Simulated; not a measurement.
Relaxation of Al2(mu-F)2(OH)4 (intended: bonds 4 Al–F, 4 Al–O, 4 H–O; every atom displaced at random, sigma 0.10 A; pre-relaxed with GFN2-xTB). Method: PBE/def2-SVP, restricted as run.

Input:
```yaml
crystal:
  periodic: [false, false, false]
  atoms:
    - { symbol: Al, position_ang: [-0.094248, 0.989705, -0.925237] }
    - { symbol: Al, position_ang: [0.094433, -0.990413, 0.925802] }
    - { symbol: F, position_ang: [-1.129994, 0.207034, 0.337075] }
    - { symbol: O, position_ang: [0.35032, 2.439021, -0.328802] }
    - { symbol: H, position_ang: [0.576419, 3.32779, -0.117014] }
    - { symbol: O, position_ang: [-0.610986, 0.630073, -2.434975] }
    - { symbol: H, position_ang: [-0.916812, 0.013672, -3.08065] }
    - { symbol: F, position_ang: [1.13001, -0.208586, -0.33766] }
    - { symbol: O, position_ang: [0.611077, -0.627625, 2.434652] }
    - { symbol: H, position_ang: [0.917224, -0.011781, 3.08067] }
    - { symbol: O, position_ang: [-0.348892, -2.441508, 0.333267] }
    - { symbol: H, position_ang: [-0.578484, -3.327326, 0.113079] }
basis:
  gaussian: { orbitals: def2-SVP }
hamiltonian:
  xc: pbe
magnetization:
  spin_polarized: false
relax:
  f_tol: 0.004
  max_steps: 150
  escape_saddle: false
```

Output:

```
[...]
[...]
integrals: 0.09 GiB planned
1486 factors; their error is unknown
mean field: 0.49 GiB planned
mean field evaluation 1: about -26830.3384 eV, gradient 1.2e2 eV
mean field evaluation 2: about -26746.8188 eV, gradient 2.4e2 eV
mean field evaluation 4: about -26855.5060 eV, gradient 1.7e1 eV
mean field evaluation 8: about -26855.8821 eV, gradient 3.5e-1 eV
mean field evaluation 16: about -26855.8125 eV, gradient 2.9e-4 eV
mean field -26855.81252699 eV, -986.9329068435 hartree, gradient 4.5e-5 eV, S^2 0.000000; 0 other end points of the search recorded, 0 dependent functions left out
the calculation of the forces begins
reference -26855.81257624 eV, -986.9329086531 hartree; 40, 40 occupied and 100, 100 virtual orbitals, 1486 factors
relax step   1: F+E_penalty+E_count = -26855.81252699 eV  Δ(F+E_penalty+E_count) = +0.000e0 eV  max|allowed force component| = 9.443e-1 eV/Å  Δτ_max = 0.0000 Å  (26 SCF iters, accepted)
these checks for a lower state are left out or cut short: starts, cluster_reference, orbital_swaps, neighbouring_geometries, increment
integrals: 0.09 GiB planned
1486 factors; their error is unknown
mean field: 0.48 GiB planned
mean field -26855.96888844 eV, -986.9386530208 hartree, gradient 2.6e-5 eV, S^2 0.000000; 0 other end points of the search recorded, 0 dependent functions left out
the calculation of the forces begins
reference -26855.96893769 eV, -986.9386548306 hartree; 40, 40 occupied and 100, 100 virtual orbitals, 1486 factors
relax step   2: F+E_penalty+E_count = -26855.96888844 eV  Δ(F+E_penalty+E_count) = -1.564e-1 eV  max|allowed force component| = 7.404e-1 eV/Å  Δτ_max = 0.0729 Å  (26 SCF iters, accepted)
these checks for a lower state are left out or cut short: starts, cluster_reference, orbital_swaps, neighbouring_geometries, increment
integrals: 0.09 GiB planned
1486 factors; their error is unknown
mean field: 0.48 GiB planned
mean field evaluation 32: about -26856.0482 eV, gradient 2.1e-5 eV
mean field -26856.04818954 eV, -986.9415672825 hartree, gradient 2.1e-5 eV, S^2 0.000000; 0 other end points of the search recorded, 0 dependent functions left out
the calculation of the forces begins
reference -26856.04823870 eV, -986.9415690888 hartree; 40, 40 occupied and 100, 100 virtual orbitals, 1486 factors
relax step   3: F+E_penalty+E_count = -26856.04818954 eV  Δ(F+E_penalty+E_count) = -7.930e-2 eV  max|allowed force component| = 2.772e-1 eV/Å  Δτ_max = 0.1055 Å  (26 SCF iters, accepted)
these checks for a lower state are left out or cut short: starts, cluster_reference, orbital_swaps, neighbouring_geometries, increment
integrals: 0.09 GiB planned
1486 factors; their error is unknown
mean field: 0.48 GiB planned
mean field -26856.19872533 eV, -986.9470993705 hartree, gradient 1.8e-5 eV, S^2 0.000000; 0 other end points of the search recorded, 0 dependent functions left out
the calculation of the forces begins
reference -26856.19877434 eV, -986.9471011715 hartree; 40, 40 occupied and 100, 100 virtual orbitals, 1486 factors
relax step   4: F+E_penalty+E_count = -26856.19872533 eV  Δ(F+E_penalty+E_count) = -1.505e-1 eV  max|allowed force component| = 4.615e-1 eV/Å  Δτ_max = 0.2000 Å  (32 SCF iters, accepted)
these checks for a lower state are left out or cut short: starts, cluster_reference, orbital_swaps, neighbouring_geometries, increment
integrals: 0.09 GiB planned
1486 factors; their error is unknown
mean field: 0.48 GiB planned
mean field -26856.34470834 eV, -986.9524641474 hartree, gradient 3.4e-6 eV, S^2 0.000000; 0 other end points of the search recorded, 0 dependent functions left out
the calculation of the forces begins
reference -26856.34475670 eV, -986.9524659243 hartree; 40, 40 occupied and 100, 100 virtual orbitals, 1486 factors
relax step   5: F+E_penalty+E_count = -26856.34470834 eV  Δ(F+E_penalty+E_count) = -1.460e-1 eV  max|allowed force component| = 3.569e-1 eV/Å  Δτ_max = 0.1293 Å  (33 SCF iters, accepted)
these checks for a lower state are left out or cut short: starts, cluster_reference, orbital_swaps, neighbouring_geometries, increment
integrals: 0.09 GiB planned
1486 factors; their error is unknown
mean field: 0.48 GiB planned
mean field -26856.40704932 eV, -986.9547551361 hartree, gradient 1.4e-5 eV, S^2 0.000000; 0 other end points of the search recorded, 0 dependent functions left out
the calculation of the forces begins
reference -26856.40709737 eV, -986.9547569016 hartree; 40, 40 occupied and 100, 100 virtual orbitals, 1486 factors
relax step   6: F+E_penalty+E_count = -26856.40704932 eV  Δ(F+E_penalty+E_count) = -6.234e-2 eV  max|allowed force component| = 2.459e-1 eV/Å  Δτ_max = 0.0900 Å  (27 SCF iters, accepted)
these checks for a lower state are left out or cut short: starts, cluster_reference, orbital_swaps, neighbouring_geometries, increment
integrals: 0.09 GiB planned
1486 factors; their error is unknown
mean field: 0.48 GiB planned
mean field -26856.42675113 eV, -986.9554791640 hartree, gradient 1.5e-5 eV, S^2 0.000000; 0 other end points of the search recorded, 0 dependent functions left out
the calculation of the forces begins
reference -26856.42679920 eV, -986.9554809307 hartree; 40, 40 occupied and 100, 100 virtual orbitals, 1486 factors
relax step   7: F+E_penalty+E_count = -26856.42675113 eV  Δ(F+E_penalty+E_count) = -1.970e-2 eV  max|allowed force component| = 4.822e-2 eV/Å  Δτ_max = 0.0873 Å  (28 SCF iters, accepted)
these checks for a lower state are left out or cut short: starts, cluster_reference, orbital_swaps, neighbouring_geometries, increment
integrals: 0.09 GiB planned
1486 factors; their error is unknown
mean field: 0.48 GiB planned
mean field evaluation 64: about -26856.5066 eV, gradient 1.2e-2 eV
mean field -26856.42939347 eV, -986.9555762683 hartree, gradient 1.2e-5 eV, S^2 0.000000; 0 other end points of the search recorded, 0 dependent functions left out
the calculation of the forces begins
reference -26856.42944156 eV, -986.9555780355 hartree; 40, 40 occupied and 100, 100 virtual orbitals, 1486 factors
relax step   8: F+E_penalty+E_count = -26856.42939347 eV  Δ(F+E_penalty+E_count) = -2.642e-3 eV  max|allowed force component| = 7.904e-3 eV/Å  Δτ_max = 0.0392 Å  (28 SCF iters, accepted)
these checks for a lower state are left out or cut short: starts, cluster_reference, orbital_swaps, neighbouring_geometries, increment
integrals: 0.09 GiB planned
1486 factors; their error is unknown
mean field: 0.48 GiB planned
mean field -26856.42952270 eV, -986.9555810173 hartree, gradient 1.1e-5 eV, S^2 0.000000; 0 other end points of the search recorded, 0 dependent functions left out
the calculation of the forces begins
reference -26856.42957080 eV, -986.9555827850 hartree; 40, 40 occupied and 100, 100 virtual orbitals, 1486 factors
relax step   9: F+E_penalty+E_count = -26856.42952270 eV  Δ(F+E_penalty+E_count) = -1.292e-4 eV  max|allowed force component| = 1.397e-3 eV/Å  Δτ_max = 0.0102 Å  (28 SCF iters, accepted)
integrals: 0.09 GiB planned
1486 factors; their error is unknown
mean field: 0.48 GiB planned
mean field -26856.42952270 eV, -986.9555810173 hartree, gradient 1.1e-5 eV, S^2 0.000000; 1 other end points of the search recorded, 0 dependent functions left out
the calculation of the forces begins
reference -26856.42957080 eV, -986.9555827850 hartree; 40, 40 occupied and 100, 100 virtual orbitals, 1486 factors
Total energy: -26856.42957080 eV, -986.9555827850 hartree
Atom 0 at    -0.057077     1.108192    -0.873121 Å, force     0.000013    -0.000397    -0.000122 eV/Å
Atom 1 at     0.056808    -1.107998     0.873354 Å, force     0.000199     0.000465    -0.000004 eV/Å
Atom 2 at    -1.121278     0.206299     0.334884 Å, force    -0.000107    -0.000007     0.000020 eV/Å
Atom 3 at     0.425045     2.586434    -0.167488 Å, force     0.000049     0.000246    -0.000063 eV/Å
Atom 4 at     0.427329     3.413326    -0.671597 Å, force     0.000038     0.001343    -0.000513 eV/Å
Atom 5 at    -0.565344     0.975774    -2.495106 Å, force     0.000292     0.000904     0.000440 eV/Å
Atom 6 at    -0.845478     0.158771    -2.932503 Å, force    -0.000496    -0.000300    -0.001382 eV/Å
Atom 7 at     1.121155    -0.205898    -0.334392 Å, force    -0.000004    -0.000028    -0.000007 eV/Å
Atom 8 at     0.565254    -0.976196     2.495327 Å, force    -0.000295    -0.000900    -0.000416 eV/Å
Atom 9 at     0.846356    -0.159559     2.932783 Å, force     0.000451     0.000328     0.001397 eV/Å
Atom 10 at    -0.425724    -2.585903     0.167298 Å, force    -0.000019    -0.000317     0.000083 eV/Å
Atom 11 at    -0.426979    -3.413186     0.670768 Å, force    -0.000123    -0.001338     0.000567 eV/Å
Dipole moment:     0.000663    -0.000206    -0.000089 e Å
```

Vibrations at the relaxed geometry, end of the output:

```
Atom 4 at     0.427329     3.413326    -0.671597 Å, force     0.000036     0.001343    -0.000518 eV/Å
Atom 5 at    -0.565344     0.975774    -2.495106 Å, force     0.000275     0.000883     0.000396 eV/Å
Atom 6 at    -0.845478     0.158771    -2.932503 Å, force    -0.000500    -0.000294    -0.001400 eV/Å
Atom 7 at     1.121155    -0.205898    -0.334392 Å, force     0.000017    -0.000032    -0.000012 eV/Å
Atom 8 at     0.565254    -0.976196     2.495327 Å, force    -0.000275    -0.000875    -0.000366 eV/Å
Atom 9 at     0.846356    -0.159559     2.932783 Å, force     0.000454     0.000317     0.001413 eV/Å
Atom 10 at    -0.425724    -2.585903     0.167298 Å, force    -0.000023    -0.000296     0.000056 eV/Å
Atom 11 at    -0.426979    -3.413185     0.670768 Å, force    -0.000121    -0.001338     0.000573 eV/Å
Dipole moment:     0.000663    -0.000205    -0.000088 e Å
Vibrations: 39.97 71.32 79.83 161.97 180.98 189.02 194.99 203.45 213.36 213.56 232.03 254.19 301.76 358.50 442.96 523.68 542.82 560.60 563.11 576.30 591.59 595.16 788.42 828.79 940.50 954.06 3837.00 3837.21 3838.03 3838.83 cm⁻¹, zero-point energy 1.608942 eV
```

Outcome: the intended bonds are there; minimum. Bonds are judged by distance (1.2 times the sum of covalent radii, 1.32 for bridging hydrogen, 1.5 where pieces are held stiffly; atoms across a flat four-ring of two O, N, S or halogen bridges, and doubly bridged s-block atoms, are not joined).
